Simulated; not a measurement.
# Relaxing a trial structure of CCl2Sn

The starting geometry of this gas-phase singlet was optimised with GFN2-xTB.

```xyz
4

C    -0.6635   -0.2737    0.7525
Cl    0.7886    1.1444   -1.4494
Cl   -2.1482    0.2842    1.0367
Sn    1.2692   -0.6351    0.0631
```

**Question.** Where would you expect an optimisation with BLYP-D3(BJ)/def2-SVP to take it?

**Answer.** It rearranges, giving a structure given below by its coordinates. Contacts that open: Cl2–Sn4 (2.38 → 3.39 Å). Contacts that close: C1–Cl2 (2.99 → 1.77 Å).

The energy falls by 0.54 eV over 13 steps:

```
step  E − E(last) (eV)
   1             0.542
   2             0.400
   4             0.325
   5             0.270
   6             0.196
   8             0.028
   9             0.003
  10             0.000
  12             0.000
  13             0.000
```

Final geometry (Å):

```yaml
atoms:
  - { symbol: C, position_ang: [-0.2204, 0.1579, 0.0904] }
  - { symbol: Cl, position_ang: [-0.0306, 1.3495, -1.2071] }
  - { symbol: Cl, position_ang: [-1.7889, 0.2055, 0.9125] }
  - { symbol: Sn, position_ang: [1.2859, -1.1932, 0.6071] }
```

The end wasn't checked by frequencies. Atoms past krypton carry core potentials, without spin–orbit terms. Run with an electronic-structure code, 42 s on 2 threads of Intel(R) Xeon(R) Processor @ 2.50GHz (Skylake/Cascade Lake), with other jobs on the host.
